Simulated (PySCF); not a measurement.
Molfile (atoms numbered from 1):
```
C3H8Cl2OSi
     RDKit          3D

 15 14  0  0  0  0  0  0  0  0999 V2000
   -0.4196    1.8308    1.0387 C   0  0  0  0  0  0  0  0  0  0  0  0
   -0.3911    1.0498   -0.1293 O   0  0  0  0  0  0  0  0  0  0  0  0
    0.2856   -0.1979   -0.0093 C   0  0  1  0  0  0  0  0  0  0  0  0
   -0.5309   -1.2428    0.7502 C   0  0  0  0  0  0  0  0  0  0  0  0
    0.6181   -0.6296   -1.8477 Si  0  0  0  0  0  4  0  0  0  0  0  0
    2.0763    0.5724   -2.5298 Cl  0  0  0  0  0  0  0  0  0  0  0  0
    1.2037   -2.5578   -2.0061 Cl  0  0  0  0  0  0  0  0  0  0  0  0
    0.5922    1.9933    1.4295 H   0  0  0  0  0  0  0  0  0  0  0  0
   -1.0343    1.3733    1.8208 H   0  0  0  0  0  0  0  0  0  0  0  0
   -0.8552    2.7872    0.7557 H   0  0  0  0  0  0  0  0  0  0  0  0
    1.2327   -0.0368    0.5333 H   0  0  0  0  0  0  0  0  0  0  0  0
   -0.0246   -2.2033    0.7104 H   0  0  0  0  0  0  0  0  0  0  0  0
   -0.6541   -0.9628    1.7942 H   0  0  0  0  0  0  0  0  0  0  0  0
   -1.5148   -1.3439    0.2991 H   0  0  0  0  0  0  0  0  0  0  0  0
   -0.5885   -0.4239   -2.6316 H   0  0  0  0  0  0  0  0  0  0  0  0
  1  2  1  0
  2  3  1  0
  3  4  1  0
  3  5  1  0
  5  6  1  0
  5  7  1  0
  1  8  1  0
  1  9  1  0
  1 10  1  0
  3 11  1  1
  4 12  1  0
  4 13  1  0
  4 14  1  0
  5 15  1  0
M  END
```

- geometry: GFN2-xTB
- PBE0/pcSseg-1 with gauge-including orbitals
- run in PySCF
- averaged over atoms made equivalent by symmetry, fast rotation or ring inversion, a single conformation, in vacuum, no relativistic terms

δ = σ(ref) − σ, references computed at the same level: ¹³C (186.93 ppm) and ¹H (31.72 ppm) and ²⁹Si (349.16 ppm) against TMS; H2O for ¹⁷O (336.08 ppm); ³⁵Cl (949.78 ppm) vs HCl.

```json
{"atoms": "H15", "nucleus": "¹H", "count": "1", "δ (ppm)": "5.36"}
{"atoms": "Si5", "nucleus": "²⁹Si", "count": "1", "δ (ppm)": "8.5"}
{"atoms": "H11", "nucleus": "¹H", "count": "1", "δ (ppm)": "3.18"}
{"atoms": "H8/H9/H10", "nucleus": "¹H", "count": "3", "δ (ppm)": "3.55"}
{"atoms": "C1", "nucleus": "¹³C", "count": "1", "δ (ppm)": "60.1"}
{"atoms": "Cl6", "nucleus": "³⁵Cl", "count": "1", "δ (ppm)": "34"}
{"atoms": "C3", "nucleus": "¹³C", "count": "1", "δ (ppm)": "?"}
{"atoms": "C4", "nucleus": "¹³C", "count": "1", "δ (ppm)": "?"}
{"atoms": "Cl7", "nucleus": "³⁵Cl", "count": "1", "δ (ppm)": "?"}
{"atoms": "O2", "nucleus": "¹⁷O", "count": "1", "δ (ppm)": "24.2"}
{"atoms": "H12/H13/H14", "nucleus": "¹H", "count": "3", "δ (ppm)": "1.33"}
```

Q: Estimate the values marked ?.

A: 
- C3: 79.5 ppm, sp3 CH bonded to O and Si; the inductive effect lowers its shielding
- C4: 14.3 ppm, methyl carbon; saturated and bonded to C and H only
- Cl7: 44 ppm, chlorine bonded to Si

Shifts are as computed. Against solution values, carbons near 30 ppm lie about +3 ppm off and those near 130 ppm about +5 ppm. Of 1211 compounds with measured shifts, 218 miss one by over three times the rms of a fit or turn the order of signals round; such compounds aren't used in these exercises. Experimental scales use liquid or dissolved standards, which lie at an offset from isolated H2O (liquid H2O: subtract about 36 ppm).

Cost: the PBE0/pcSseg-1 NMR shielding run behind this (15 atoms in its input) took 58 s of wall time on one thread of Arm Neoverse V1, with a peak memory of 0.82 GiB. The host was shared, so the time is rough.
